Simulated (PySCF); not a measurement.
Intended: CH₄AlFS (SMILES C[S][AlH][F]), singlet, geometry from GFN2-xTB (such geometries of metal compounds can be far from the true shape), PBE0/6-31G, IEF-PCM(water) run with PySCF.

Here is a job for PySCF.
```python
from pyscf import gto, scf, dft, solvent

mol = gto.Mole()
mol.atom = '''
    Al    0.45618316    0.08406839    0.87807257
    F    -0.07330689    0.18124643    2.43128565
    H     1.96264594    0.12728476    0.68167315
    S    -0.81837530   -0.09912993   -0.89255186
    C     0.56696071   -0.13765755   -2.10696048
    H     1.14212800    0.78233490   -2.05259905
    H     0.10629532   -0.22944842   -3.08475099
    H     1.21055213   -0.99225401   -1.91824468
'''
mol.basis = '6-31g'
mol.verbose = 4
mol.build()

mf = dft.RKS(mol)
mf.xc = 'pbe0'
mf = mf.PCM()
mf.with_solvent.method = 'IEF-PCM'
mf.with_solvent.eps = 'water'
mf.kernel()
```

What the program printed (banner, timings and long lists left out):

```
DIIS = <class 'pyscf.scf.diis.CDIIS'>
diis_start_cycle = 1
diis_space = 8
diis_damp = 0
SCF conv_tol = 1e-09
SCF conv_tol_grad = None
SCF max_cycles = 50
direct_scf = True
direct_scf_tol = 1e-13
XC library pyscf.dft.libxc version 7.1.2
    S. Lehtola, C. Steigemann, M. J. T. Oliveira, and M. A. L. Marques,  SoftwareX 7, 1–5 (2018)
XC functionals = pbe0
    C. Adamo and V. Barone,  J. Chem. Phys. 110, 6158 (1999)
    M. Ernzerhof and G. E. Scuseria,  J. Chem. Phys. 110, 5029 (1999)
radial grids:
    Treutler-Ahlrichs [JCP 102, 346 (1995); DOI:10.1063/1.469408] (M4) radial grids

becke partition: Becke, JCP 88, 2547 (1988); DOI:10.1063/1.454033
pruning grids: <function nwchem_prune>
grids dens level: 3
symmetrized grids: False
atomic radii adjust function: <function treutler_atomic_radii_adjust>
small_rho_cutoff = 0
******** <class 'pyscf.solvent.pcm.PCM'> (In testing) ********

WARN: PCM is an experimental feature. It is still in testing.
Features and APIs may be changed in the future.

lebedev_order = 29 (302 grids per sphere)
eps = water
frozen = False
Set gradient conv threshold to 3.16228e-05
Initial guess from minao.
tot grids = 105672
Traceback (most recent call last):
  File "input.py", line 23, in <module>
  File "<string>", line 2, in kernel
  File "site-packages/pyscf/scf/hf.py", line 2099, in scf
  File "site-packages/pyscf/scf/hf.py", line 132, in kernel
  File "site-packages/pyscf/solvent/_attach_solvent.py", line 88, in get_veff
  File "site-packages/pyscf/solvent/ddcosmo.py", line 764, in kernel
  File "site-packages/pyscf/solvent/pcm.py", line 470, in _get_vind
  File "site-packages/pyscf/solvent/pcm.py", line 433, in build
TypeError: unsupported operand type(s) for -: 'str' and 'float'
```

Task: Diagnose this run.

Result: Eps was given the solvent's name. The program stops before any SCF cycle: `TypeError: unsupported operand type(s) for -: 'str' and 'float'`. Mend: 78.3553.
```diff
 mf.with_solvent.method = 'IEF-PCM'
-mf.with_solvent.eps = 'water'
+mf.with_solvent.eps = 78.3553
 mf.kernel()
```
The mended run converges to -780.57448 Eh.
